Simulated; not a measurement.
The numbers below are computed, except where a source is named.
All-electron atom: Li2+ in 1s1 (the NIST ground configuration). Level of theory: scalar-relativistic Kohn-Sham, PBEsol, spin-polarised, spherical densities, point nucleus; open shells are filled with parallel spins first (a radial shooting solver on a logarithmic mesh with Libxc functionals).

Normalised radial functions P(r) = r R(r), r in bohr:

r	1s up
0.01679	0.1658
0.01954	0.1914
0.02275	0.2206
0.02649	0.2540
0.03083	0.2918
0.0359	0.3345
0.04179	0.3826
0.04865	0.4362
0.05664	0.4957
0.06593	0.5610
0.07676	0.6321
0.08864	0.7042
0.1032	0.7845
0.1201	0.8676
0.1399	0.9515
0.1628	1.0335
0.1895	1.1098
0.2207	1.1762
0.2569	1.2277
0.2991	1.2591
0.3482	1.2649
0.4053	1.2409
0.4718	1.1842
0.5493	1.0945
0.6395	0.9748
0.7444	0.8317
0.8667	0.6754
1.009	0.5182
1.175	0.3724
1.367	0.2481
1.592	0.1512
1.853	0.0830

1s up: eigenvalue -102.83 eV, 0 radial nodes, <r> = 0.506 bohr, 90 % of the charge inside 0.902 bohr.

The run behind this took 0.06 s of wall time on one thread (processor not recorded).
